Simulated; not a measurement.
C6H13O3 (SMILES [CH2]OCCOCCOC), doublet, at a GFN2-xTB geometry. Base run: B3LYP/STO-3G.

Here is a job for the program.
Input:
```yaml
crystal:
  periodic: [false, false, false]
  atoms:
    - {symbol: C, position_ang: [3.95458458, 0.54005173, -0.81426712]}
    - {symbol: O, position_ang: [3.29792334, -0.57265350, -0.38070668]}
    - {symbol: C, position_ang: [1.89713087, -0.51733289, -0.42104482]}
    - {symbol: C, position_ang: [1.34177247, 0.39623132, 0.69245898]}
    - {symbol: O, position_ang: [-0.03291691, 0.64742175, 0.57505320]}
    - {symbol: C, position_ang: [-0.86611075, -0.41172288, 0.99382332]}
    - {symbol: C, position_ang: [-2.31785136, 0.00564987, 0.78912803]}
    - {symbol: O, position_ang: [-2.69696075, -0.29665777, -0.53153265]}
    - {symbol: C, position_ang: [-3.98335874, 0.16411432, -0.85195788]}
    - {symbol: H, position_ang: [5.02065834, 0.43022957, -0.80922714]}
    - {symbol: H, position_ang: [3.46792314, 1.18958572, -1.52169950]}
    - {symbol: H, position_ang: [1.54282694, -0.13816912, -1.38924016]}
    - {symbol: H, position_ang: [1.55389367, -1.54621178, -0.28827200]}
    - {symbol: H, position_ang: [1.58253291, -0.03664954, 1.67449105]}
    - {symbol: H, position_ang: [1.83172198, 1.37115222, 0.60795202]}
    - {symbol: H, position_ang: [-0.68199352, -0.63029977, 2.05681713]}
    - {symbol: H, position_ang: [-0.68348550, -1.31910175, 0.40591165]}
    - {symbol: H, position_ang: [-2.40591963, 1.08491275, 0.97854974]}
    - {symbol: H, position_ang: [-2.96680410, -0.53149007, 1.49921393]}
    - {symbol: H, position_ang: [-4.04986877, 1.25548999, -0.76307065]}
    - {symbol: H, position_ang: [-4.17069644, -0.12835266, -1.88287971]}
    - {symbol: H, position_ang: [-4.74215675, -0.28792824, -0.19990064]}
basis:
  gaussian:
    orbitals: STO-3G
hamiltonian:
  xc: b3lyp
magnetization: {spin_polarized: true, initial_magnetization: 1}
```

Variants of this job, named by their change:

```csv
change,basis functions,E (Eh),core-seconds (rough)
base,58,-456.04504,5
basis = 6-31G,107,-461.86793,10
basis = 3-21G,107,-459.47647,8
basis = pcseg-0,107,[?],9
basis = def2-SV(P),152,-461.64996,10
basis = pc-1,191,-461.94646,20
basis = pcseg-1,191,[?],20
basis = cc-pVDZ,191,-462.03924,20
basis = def2-SVP,191,-461.67898,20
basis = 6-31+G*,197,-462.04081,30
basis = 6-31G**,[?],[?],20
basis = 6-311G**,240,-462.15139,20
```

Q: Some entries are withheld; supply them.

A: 
- basis = pcseg-0, E (Eh): -460.76108
- basis = pcseg-1, E (Eh): -461.94070
- basis = 6-31G**, basis functions: 200
- basis = 6-31G**, E (Eh): -462.03621

Totals compare only among sets that treat the same electrons; sets with core potentials leave the core out.
